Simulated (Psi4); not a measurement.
beryllium hydride (HBe), doublet, geometry from GFN2-xTB (such geometries of metal compounds can be far from the true shape).

Here is a job for Psi4.
```
memory 2 GB

molecule mol {
0 2
  Be   -0.000000   -0.000000   -0.262478
  H     0.000000    0.000000    1.049910
}

set basis aug-cc-pvdz
set reference uks

energy('b3lyp')
print_variables()
```

Problem. What does this run give for the nuclear repulsion energy, number of basis functions, <S^2>, total energy, dipole moment?

Solution. 
```json
{
 "nuclear_repulsion_energy": "1.6129 Eh",
 "number_of_basis_functions": "32",
 "<S^2>": "0.751",
 "total_energy": "-15.262739 Ha",
 "dipole_moment": "0.26 D"
}
```

These values belong to the state on which the SCF converged, which isn't shown to be the lowest.
